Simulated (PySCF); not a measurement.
Two species compared at the same levels of theory.

First species: C4H5B.
Bonds: B1–C2, C2–C3 (triple), C3–C4, C4–C5 (double). Hydrogens: H6, H7 on B1; H8 on C4; H9, H10 on C5.

Second species: C8H8O.
Numbering: `[CH3:1][c:2]1[cH:3][cH:4][cH:5][cH:6][cH:7][c:8]1=[O:9]` (hydrogens: H10, H11, H12 on C1; H13 on C3; H14 on C4; H15 on C5; H16 on C6; H17 on C7)

Levels: B3LYP/def2-SVPD for dipole moment, HOMO energy, LUMO energy, HOMO–LUMO gap, static isotropic polarisability and electronic spatial extent ⟨r²⟩ about the centre of nuclear charge; TDDFT B3LYP/def2-SVPD for lowest singlet excitation; TDA B3LYP/def2-SVPD for lowest triplet excitation (Tamm–Dancoff); ΔSCF B3LYP/def2-SVPD for vertical ionisation energy and vertical electron affinity; PBE0-D3(BJ)/def2-SVP for rotational constant A and rotational constant C. Geometries: PBE0-D3(BJ)/def2-SVP. Each structure is a single optimised conformer of the isolated species, non-relativistic unless stated. Electronic properties by PySCF.

```tsv
property	column X	column Y
dipole moment	2.34 D	4.07 D
HOMO energy	-7.42 eV	-6.63 eV
LUMO energy	-2.77 eV	-2.44 eV
HOMO–LUMO gap	4.65 eV	4.19 eV
lowest singlet excitation	3.32 eV	3.47 eV
lowest triplet excitation (Tamm–Dancoff)	2.80 eV	2.42 eV
static isotropic polarisability	73.7 au	103.2 au
vertical ionisation energy	9.60 eV	8.52 eV
vertical electron affinity	0.85 eV	0.59 eV
electronic spatial extent ⟨r²⟩ about the centre of nuclear charge	567 bohr²	1146 bohr²
rotational constant A	35.872 GHz	2.657 GHz
rotational constant C	2.106 GHz	1.012 GHz
```

Which column belongs to which species?

Column X is the first species and column Y the second. The first has 10 atoms and 34 electrons, the second 17 and 64.

How does each property change from the first species to the second?

dipole moment +1.73 D; HOMO energy +0.79 eV; LUMO energy +0.33 eV; HOMO–LUMO gap -0.46 eV; lowest singlet excitation +0.15 eV; lowest triplet excitation (Tamm–Dancoff) -0.38 eV; static isotropic polarisability +29.5 au; vertical ionisation energy -1.08 eV; vertical electron affinity -0.26 eV; electronic spatial extent ⟨r²⟩ about the centre of nuclear charge +579 bohr²; rotational constant A -33.215 GHz; rotational constant C -1.094 GHz.

On the first: The vertical singlet–triplet gap S1 − T1 is 0.52 eV (TDDFT singlet less Tamm–Dancoff triplet; S1: HOMO→LUMO, weight 0.67; T1: HOMO−1→LUMO, weight 0.53, beside HOMO→LUMO, weight 0.42). The dipole matches unit charges of opposite sign 0.49 Å apart (1 e·Å = 4.8032 D).

On the second: The ΔSCF ionisation energy exceeds −ε(HOMO) by 1.89 eV with B3LYP. In atomic units the dipole is 1.60 e·bohr (1 au = 2.5417 D).

Wall time of the runs with 10 to 17 atoms in the input: PBE0-D3(BJ)/def2-SVP geometry optimisation (2 runs), 36 to 62 s each; TDDFT B3LYP/def2-SVPD (2 runs), 60 s to 3.2 min each. They ran on one thread (processor not recorded). Each time covers all that its run computed.
